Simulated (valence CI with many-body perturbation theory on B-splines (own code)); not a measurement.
# Rg38+: calculated level list

Level of theory: configuration interaction combined with many-body perturbation theory (CI+MBPT): five valence electrons over a frozen Dirac-Fock core [Xe] 4f14, a basis of 7 s, 7 p, 8 d, 6 f, 4 g, 1 h functions for each j, with the one-electron correlation potential Σ1 (screened to all orders), the two-electron term Σ2, the three-electron term Σ3, Breit, model QED; selected single and double excitations, second order for the rest (own B-spline code, finite nucleus).

No measured spectrum was set against this ion. As an estimate, large intervals hold to a few tenths of a per cent, small ones and those within an open d or f shell to about a per cent. The list stops below the first excitations out of the core. Only levels of the ground parity were solved; by the run's estimate the other parity begins above the list, which can be wrong where configurations are misplaced. The start configuration was taken from a lighter ion of the sequence.

Levels 1 to 36 of 36, with energies above the lowest level, (5d3/2^4 5d5/2) J=5/2. "Leading %" is the weight of the configuration and term that name the level; weights of strongly mixed levels are sums over their largest components and can fall short. In the jj column 3d3/2^4 stands for four electrons in 3d with j = 3/2. Lifetimes count E1, E2, E3, M1 and M2 decay at the calculated energies, and are blank where another channel may lead or the interval is too uncertain; long ones can be off by a factor of two.

```csv
No.,Configuration,Term,J,E (cm⁻¹),Leading %,Lifetime,Leading jj,g
1,5d⁵,²D,5/2,0,27,,5d3/2^4 5d5/2 (99 %),1.242
2,5d⁵,⁶S,5/2,265130,31,1.79 μs,5d3/2^3 5d5/2^2 (98 %),1.330
3,5d⁵,⁴G,7/2,294440,29,3.91 μs,5d3/2^3 5d5/2^2 (99 %),1.176
4,5d⁵,⁴D,3/2,298490,38,1.91 μs,5d3/2^3 5d5/2^2 (99 %),1.127
5,5d⁵,²H,11/2,301930,46,,5d3/2^3 5d5/2^2 (99 %),1.097
6,5d⁵,²G,9/2,313420,36,1.13 ms,5d3/2^3 5d5/2^2 (99 %),1.134
7,5d⁵,²D,5/2,322350,39,91.1 μs,5d3/2^3 5d5/2^2 (98 %),1.124
8,5d⁵,²F,7/2,332670,40,111 μs,5d3/2^3 5d5/2^2 (99 %),1.060
9,5d⁵,²S,1/2,332780,36,334 μs,5d3/2^3 5d5/2^2 (97 %),1.720
10,5d⁵,²D,3/2,378750,66,25.6 μs,5d3/2^3 5d5/2^2 (97 %),0.810
11,5d⁵,⁶S,5/2,556340,39,940 ns,5d3/2^2 5d5/2^3 (97 %),1.346
12,5d⁵,⁴D,7/2,579980,52,1.61 μs,5d3/2^2 5d5/2^3 (99 %),1.214
13,5d⁵,⁴G,11/2,584840,51,2.40 μs,5d3/2^2 5d5/2^3 (99 %),1.099
14,5d⁵,⁴G,9/2,587940,65,2.40 μs,5d3/2^2 5d5/2^3 (99 %),1.147
15,5d⁵,⁴D,1/2,596500,79,1.29 μs,5d3/2^2 5d5/2^3 (99 %),0.422
16,5d⁵,²I,13/2,601100,100,12.0 μs,5d3/2^2 5d5/2^3 (100 %),1.073
17,5d⁵,⁴P,3/2,602910,54,1.00 μs,5d3/2^2 5d5/2^3 (99 %),1.163
18,5d⁵,²F,5/2,604650,42,1.74 μs,5d3/2^2 5d5/2^3 (99 %),1.020
19,5d⁵,²H,9/2,621370,52,1.57 μs,5d3/2^2 5d5/2^3 (100 %),1.109
20,5d⁵,²G,7/2,625880,61,4.90 μs,5d3/2^2 5d5/2^3 (99 %),0.989
21,5d⁵,⁴F,5/2,628660,66,1.44 μs,5d3/2^2 5d5/2^3 (99 %),1.057
22,5d⁵,²D,3/2,628950,81,3.70 μs,5d3/2^2 5d5/2^3 (97 %),0.871
23,5d⁵,⁴P,1/2,644550,50,2.07 μs,5d3/2^2 5d5/2^3 (95 %),1.743
24,5d⁵,²G,7/2,647930,49,2.97 μs,5d3/2^2 5d5/2^3 (98 %),1.033
25,5d⁵,²G,9/2,669020,81,5.47 μs,5d3/2^2 5d5/2^3 (99 %),1.106
26,5d⁵,²P,3/2,701640,74,5.12 μs,5d3/2^2 5d5/2^3 (99 %),1.184
27,5d⁵,²D,5/2,714810,82,3.30 μs,5d3/2^2 5d5/2^3 (98 %),1.182
28,5d⁵,⁴P,5/2,877850,33,648 ns,5d3/2 5d5/2^4 (98 %),1.265
29,5d⁵,²F,7/2,902640,28,934 ns,5d3/2 5d5/2^4 (99 %),1.186
30,5d⁵,⁴D,3/2,907900,33,756 ns,5d3/2 5d5/2^4 (99 %),1.032
31,5d⁵,²H,11/2,910370,53,1.22 μs,5d3/2 5d5/2^4 (99 %),1.079
32,5d⁵,²G,9/2,924030,48,1.31 μs,5d3/2 5d5/2^4 (99 %),1.122
33,5d⁵,²D,5/2,934660,55,1.21 μs,5d3/2 5d5/2^4 (98 %),1.114
34,5d⁵,²G,7/2,942470,47,1.29 μs,5d3/2 5d5/2^4 (99 %),1.029
35,5d⁵,²S,1/2,954540,39,1.28 μs,5d3/2 5d5/2^4 (97 %),1.436
36,5d⁵,²D,3/2,997890,73,1.07 μs,5d3/2 5d5/2^4 (98 %),0.851
```

The ionisation energy to 5d⁴ ³P0 of the next ion comes out as 1348.6 eV. All 36 levels together are meant to be complete up to 1033700 cm⁻¹.

Cost: the calculation behind this needed 4.5 min of wall time on one thread of Arm Neoverse V2. The host was shared, so the time is rough.
